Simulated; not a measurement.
# Energy profile

The step: CH₁₂O₃Si₄ ([CH3][Si]([O][SiH3])([O][SiH3])[O][SiH3]) + HF → CH₉FO₂Si₃ ([CH3][Si]([F])([O][SiH3])[O][SiH3]) + SiH₄O ([OH][SiH3]); bonds formed: Si1–F10, O2–H9; bonds broken: Si1–O2, H9–F10 (atoms numbered as in the saddle structure below).

```json
{"atom": "Si1", "x (Å)": "-0.0498", "y (Å)": "0.1621", "z (Å)": "0.4264"}
{"atom": "O2", "x (Å)": "1.1452", "y (Å)": "-0.7232", "z (Å)": "-0.6503"}
{"atom": "Si3", "x (Å)": "2.7122", "y (Å)": "-1.3340", "z (Å)": "-0.6142"}
{"atom": "O4", "x (Å)": "-0.2275", "y (Å)": "1.7528", "z (Å)": "0.1301"}
{"atom": "Si5", "x (Å)": "-0.9498", "y (Å)": "2.6620", "z (Å)": "-1.0392"}
{"atom": "O6", "x (Å)": "-1.2872", "y (Å)": "-0.7303", "z (Å)": "0.9931"}
{"atom": "Si7", "x (Å)": "-2.6614", "y (Å)": "-1.3821", "z (Å)": "0.3583"}
{"atom": "C8", "x (Å)": "1.0949", "y (Å)": "0.1858", "z (Å)": "1.8987"}
{"atom": "H9", "x (Å)": "0.4283", "y (Å)": "-0.6815", "z (Å)": "-1.4154"}
{"atom": "F10", "x (Å)": "-0.8169", "y (Å)": "-0.1382", "z (Å)": "-1.3773"}
{"atom": "H11", "x (Å)": "2.7873", "y (Å)": "-2.3625", "z (Å)": "0.4441"}
{"atom": "H12", "x (Å)": "2.9382", "y (Å)": "-1.9172", "z (Å)": "-1.9543"}
{"atom": "H13", "x (Å)": "3.6447", "y (Å)": "-0.2195", "z (Å)": "-0.3452"}
{"atom": "H14", "x (Å)": "-0.2270", "y (Å)": "2.5389", "z (Å)": "-2.3302"}
{"atom": "H15", "x (Å)": "-2.3770", "y (Å)": "2.3009", "z (Å)": "-1.2156"}
{"atom": "H16", "x (Å)": "-0.8601", "y (Å)": "4.0714", "z (Å)": "-0.5785"}
{"atom": "H17", "x (Å)": "-3.5007", "y (Å)": "-0.3592", "z (Å)": "-0.3100"}
{"atom": "H18", "x (Å)": "-3.4141", "y (Å)": "-1.9516", "z (Å)": "1.5057"}
{"atom": "H19", "x (Å)": "-2.3400", "y (Å)": "-2.4796", "z (Å)": "-0.5886"}
{"atom": "H20", "x (Å)": "2.0183", "y (Å)": "0.7353", "z (Å)": "1.6954"}
{"atom": "H21", "x (Å)": "1.3487", "y (Å)": "-0.8216", "z (Å)": "2.2397"}
{"atom": "H22", "x (Å)": "0.5939", "y (Å)": "0.6915", "z (Å)": "2.7271"}
```

Electronic energies by CCSD(T) at an estimated basis limit (MP2 extrapolated from triple and quadruple zeta, plus CCSD(T) − MP2 in triple zeta), on PBE0-D4/def2-TZVP structures; CH13FO3Si4, singlet; no counterpoise correction. Computed with an electronic-structure code (basis: def2-TZVPP and def2-QZVPP); correlated methods freeze the cores. Extrapolation: Hartree–Fock as exp(−7.88 √X), correlation as X^−2.97.

(1) Give the profile in kcal/mol, counted from the separated reactants. (To be estimated.)

T1 diagnostic: at most 0.013.

## Answers

(1) By the calculation:
```
                                                                                                                                                                                                                        point  kcal/mol
                   separated: CH12O3Si4 (linked as [CH3][Si]([O][SiH3])([O][SiH3])[O][SiH3]; Si1, O2, Si3, O4, Si5, O6, Si7, C8, H11, H12, H13, H14, H15, H16, H17, H18, H19, H20, H21, H22; singlet) + HF (H9, F10; singlet)      0.00
                                                                                                                                                                                                              start structure     -6.84
                                                                                                                                                                                                                       saddle     22.71
                                                                                                                                                                                                                end structure    -10.87
separated: CH9FO2Si3 (linked as [CH3][Si]([F])([O][SiH3])[O][SiH3]; Si1, O4, Si5, O6, Si7, C8, F10, H14, H15, H16, H17, H18, H19, H20, H21, H22; singlet) + SiH4O (linked as [OH][SiH3]; O2, Si3, H9, H11, H12, H13; singlet)     -5.27
```

Steps of this kind, hydrogen fluoride cutting a network bond, underlie vapour etching and the fluorination step of atomic layer etching. Here a small cluster stands in for the surface site.

For scale, one of the runs: CCSD(T)/def2-TZVPP, 505 basis functions, launched by `dft run in.yaml --threads 5 --pin off --events-out ev --progress --plain --max-ram 66560MiB --backend cuda --devices 0, --max-vram 37GiB`. The run took 64 s on 5 CPU threads of an AMD EPYC 7R13 and a share of one NVIDIA H100 (shared host), with 2.4 GiB of host memory at its peak.
